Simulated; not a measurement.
Values are calculated unless marked as measured or tabulated.
All-electron atom: Mt in [Rn] 5f14 6d7 7s2 (a chosen configuration; the ground configuration is not known).

Level of theory: scalar-relativistic Kohn-Sham, PBE, spin-polarised, spherical densities, finite nucleus; open shells are filled with parallel spins first (spin-orbit coupling, left out, can overturn this in heavy ions); Fermi nuclear charge, rms radius 6.02 fm (estimated from 0.836 A^(1/3) + 0.57 fm) (a radial shooting solver on a logarithmic mesh with Libxc functionals).

Energy parts (eV):
total: -1186127.23
kinetic: 1534120.47
electron-nucleus: -3129160.17
Hartree: 426537.65
exchange-correlation: -17625.19

Orbitals (lengths in bohr, moments of r in powers of bohr):
[
 {"orbital": "1s down", "occ.": "1", "eigenvalue (eV)": "-178470.1", "<1/r>": "174.5", "<r^4>": "7.405e-08"},
 {"orbital": "1s up", "occ.": "1", "eigenvalue (eV)": "-178470.1", "<1/r>": "174.5", "<r^4>": "7.405e-08"},
 {"orbital": "2s up", "occ.": "1", "eigenvalue (eV)": "-35843.04", "<1/r>": "41.22", "<r^4>": "9.188e-06"},
 {"orbital": "2s down", "occ.": "1", "eigenvalue (eV)": "-35842.96", "<1/r>": "41.22", "<r^4>": "9.188e-06"},
 {"orbital": "2p up", "occ.": "3", "eigenvalue (eV)": "-27454.28", "<1/r>": "30.22", "<r^4>": "0.00001057"},
 {"orbital": "2p down", "occ.": "3", "eigenvalue (eV)": "-27454.20", "<1/r>": "30.22", "<r^4>": "0.00001057"},
 {"orbital": "3s up", "occ.": "1", "eigenvalue (eV)": "-9527.272", "<1/r>": "14.79", "<r^4>": "0.0003257"},
 {"orbital": "3s down", "occ.": "1", "eigenvalue (eV)": "-9527.242", "<1/r>": "14.79", "<r^4>": "0.0003257"},
 {"orbital": "3p up", "occ.": "3", "eigenvalue (eV)": "-7279.387", "<1/r>": "11.81", "<r^4>": "0.0004640"},
 {"orbital": "3p down", "occ.": "3", "eigenvalue (eV)": "-7279.356", "<1/r>": "11.81", "<r^4>": "0.0004640"},
 {"orbital": "3d up", "occ.": "5", "eigenvalue (eV)": "-5832.093", "<1/r>": "10.68", "<r^4>": "0.0003716"},
 {"orbital": "3d down", "occ.": "5", "eigenvalue (eV)": "-5832.035", "<1/r>": "10.68", "<r^4>": "0.0003716"},
 {"orbital": "4s up", "occ.": "1", "eigenvalue (eV)": "-2673.029", "<1/r>": "6.478", "<r^4>": "0.006119"},
 {"orbital": "4s down", "occ.": "1", "eigenvalue (eV)": "-2672.961", "<1/r>": "6.478", "<r^4>": "0.006118"},
 {"orbital": "4p up", "occ.": "3", "eigenvalue (eV)": "-1944.712", "<1/r>": "5.346", "<r^4>": "0.009642"},
 {"orbital": "4p down", "occ.": "3", "eigenvalue (eV)": "-1944.652", "<1/r>": "5.346", "<r^4>": "0.009641"},
 {"orbital": "4d up", "occ.": "5", "eigenvalue (eV)": "-1393.514", "<1/r>": "4.793", "<r^4>": "0.01174"},
 {"orbital": "4d down", "occ.": "5", "eigenvalue (eV)": "-1393.442", "<1/r>": "4.793", "<r^4>": "0.01174"},
 {"orbital": "4f up", "occ.": "7", "eigenvalue (eV)": "-869.9612", "<1/r>": "4.439", "<r^4>": "0.01092"},
 {"orbital": "4f down", "occ.": "7", "eigenvalue (eV)": "-869.8919", "<1/r>": "4.440", "<r^4>": "0.01092"},
 {"orbital": "5s up", "occ.": "1", "eigenvalue (eV)": "-668.9589", "<1/r>": "3.053", "<r^4>": "0.09096"},
 {"orbital": "5s down", "occ.": "1", "eigenvalue (eV)": "-668.7923", "<1/r>": "3.053", "<r^4>": "0.09098"},
 {"orbital": "5p up", "occ.": "3", "eigenvalue (eV)": "-428.8732", "<1/r>": "2.522", "<r^4>": "0.1633"},
 {"orbital": "5p down", "occ.": "3", "eigenvalue (eV)": "-428.7303", "<1/r>": "2.522", "<r^4>": "0.1633"},
 {"orbital": "5d up", "occ.": "5", "eigenvalue (eV)": "-231.2079", "<1/r>": "2.145", "<r^4>": "0.2887"},
 {"orbital": "5d down", "occ.": "5", "eigenvalue (eV)": "-231.0706", "<1/r>": "2.145", "<r^4>": "0.2880"},
 {"orbital": "6s up", "occ.": "1", "eigenvalue (eV)": "-112.2171", "<1/r>": "1.355", "<r^4>": "1.761"},
 {"orbital": "6s down", "occ.": "1", "eigenvalue (eV)": "-111.5465", "<1/r>": "1.361", "<r^4>": "1.735"},
 {"orbital": "6p up", "occ.": "3", "eigenvalue (eV)": "-51.1350", "<1/r>": "1.036", "<r^4>": "4.711"},
 {"orbital": "5f up", "occ.": "7", "eigenvalue (eV)": "-50.0503", "<1/r>": "1.677", "<r^4>": "0.8763"},
 {"orbital": "6p down", "occ.": "3", "eigenvalue (eV)": "-49.8435", "<1/r>": "1.043", "<r^4>": "4.631"},
 {"orbital": "5f down", "occ.": "7", "eigenvalue (eV)": "-49.7411", "<1/r>": "1.682", "<r^4>": "0.8560"},
 {"orbital": "7s up", "occ.": "1", "eigenvalue (eV)": "-8.6063", "<1/r>": "0.4774", "<r^4>": "101.6"},
 {"orbital": "7s down", "occ.": "1", "eigenvalue (eV)": "-7.3953", "<1/r>": "0.4616", "<r^4>": "120.0"},
 {"orbital": "6d up", "occ.": "5", "eigenvalue (eV)": "-6.5763", "<1/r>": "0.6598", "<r^4>": "39.45"},
 {"orbital": "6d down", "occ.": "2", "eigenvalue (eV)": "-4.9815", "<1/r>": "0.6493", "<r^4>": "48.53"}
]

The highest occupied level is 6d down at -4.981 eV. The spin density at the nucleus is 7.2 e/bohr^3 (1s -0.2, 2s -6.4, 3s 2.4, 4s 4.0, 5s 0.5, 6s -95.8, 7s 102.7). The electron density at the nucleus is 3.075e+07 e/bohr^3 (large components only). Summed over all electrons, <r^2> = 81.88 bohr^2, which gives a Langevin (diamagnetic) susceptibility term of -64.9 x 10^-6 cm^3/mol. Spin moment in Bohr magnetons: 3. The density falls to 0.001 e/bohr^3 at r = 4.54 bohr.

The run behind this took 0.61 s (wall time) on one thread (processor not recorded).
